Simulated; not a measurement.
Results of a calculation; reference values are marked as such.
Coulomb parameter of the 5f shell of neutral einsteinium in the model configuration [Rn] 5f9 7s2 7p2, as a second difference U = [E(n + 0.25) + E(n - 0.25) - 2 E(n)] / (0.25)^2 with all orbitals relaxed. "Bare": the charge of the atom changes with n. "Screened": the 7p shell takes up the change at fixed total charge, which measures U(5f,5f) + U(7p,7p) - 2 U(5f,7p). Level of theory: Dirac Kohn-Sham, LDA (Slater exchange, Perdew-Wang correlation), spin-unpolarised, spherical densities, point nucleus; open shells are shared between the two j in proportion to 2j + 1 (a radial shooting solver on a logarithmic mesh with Libxc functionals).

case,configuration,E - E(n) (eV)
start,[Rn] 5f9 7s2 7p2,0.000
bare +0.25,[Rn] 5f9.25 7s2 7p2,-4.344
bare -0.25,[Rn] 5f8.75 7s2 7p2,5.134
screened +0.25,[Rn] 5f9.25 7s2 7p1.75,-3.770
screened -0.25,[Rn] 5f8.75 7s2 7p2.25,4.186

U(bare) = 12.643 eV, U(screened by 7p) = 6.668 eV, against the Slater integral F0(5f,5f) = 22.913 eV with frozen orbitals. The step up makes a negative ion, whose loosely bound charge lowers the bare value.

Time and hardware: 5 timed runs behind this took 0.29 to 0.31 s of wall time each (median 0.3 s), on one thread (processor not recorded).
